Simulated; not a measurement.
Reactions of C₃H₅FSi (`C#CC[SiH2]F`).

Gas-phase electronic energies from the program, PBE0-D4/def2-TZVP geometries. CCSD(T)/CBS adds triple-zeta CCSD(T) − MP2 to the extrapolated MP2 energy (def2 sets, frozen cores). This one scheme is used for every species. Functionals use def2-TZVPP. B3LYP here is the variant with VWN-RPA as its local correlation; programs differ in this. Elements past krypton have def2 core potentials. For Se, Sn, Te outer-core shells are correlated without core-valence functions, which leaves a few kJ/mol of doubt a bond. Scalar relativity is left out up to krypton. One conformer a species, not always the lowest.

| reaction | CCSD(T)/CBS(def2) (kJ/mol) |
| --- | --- |
| `C#CC[SiH2]F` + `[NH2][AlH2]` → `F[SiH2][NH][AlH2]` + `C#CC` | -76 |
| `C#CC[SiH2]F` + `F[C@H]1C[C@@H](F)C1` → `C#CC[SiH3]` + `FC1CC(F)(F)C1` | ? |
| `C#CC[SiH2]F` + `[NH2][SnH2][OH]` → `C#C[O][SnH2][NH2]` + `C[SiH2]F` | 35 |
| `C#CC[SiH2]F` + `BN[SiH](C)Cl` → `C#CC[SiH](F)Cl` + `BN[SiH2]C` | ? |
| `C#CC[SiH2]F` + `O[SiH2]S` → `O[SiH2]S[SiH2]F` + `C#CC` | -67 |
| `C#CC[SiH2]F` + `O[Si](O)(O)O` → `O[Si](O)(O)O[SiH2]F` + `C#CC` | -125 |
| `C#CC[SiH2]F` + H₂Te → `F[SiH2]C[TeH]` + `C#C` | 6 |
| `C#CC[SiH2]F` + PH₃ → `F[SiH2]P` + `C#CC` | ? |
| `C#CC[SiH2]F` + `COC[SeH]` → `F[SiH2]OC[SeH]` + `C#CCC` | -145 |

Q: Fill in the missing values. (An estimate is asked.)

A: The calculation gave: `C#CC[SiH2]F` + `F[C@H]1C[C@@H](F)C1` → `C#CC[SiH3]` + `FC1CC(F)(F)C1`: +178.0 kJ/mol; `C#CC[SiH2]F` + `BN[SiH](C)Cl` → `C#CC[SiH](F)Cl` + `BN[SiH2]C`: +6.2 kJ/mol; `C#CC[SiH2]F` + PH₃ → `F[SiH2]P` + `C#CC`: -14.6 kJ/mol.

Largest T1 diagnostic: 0.014, for `C#C[O][SnH2][NH2]`.

Wall times of runs on species here (3 to 12 atoms): PBE0-D4/def2-TZVPP single point (25 runs), 0.25 to 20 s each on 2 to 4 threads, plus one NVIDIA H100 GPU for one of the runs; PBE0-D4/def2-TZVP vibrational analysis (18 runs), 1.5 s to 4.2 min each on 2 to 4 threads. They ran on various AMD EPYC, Arm Neoverse and Intel Xeon processors (where recorded). Some hosts and some GPUs were shared, and the program was a development build.
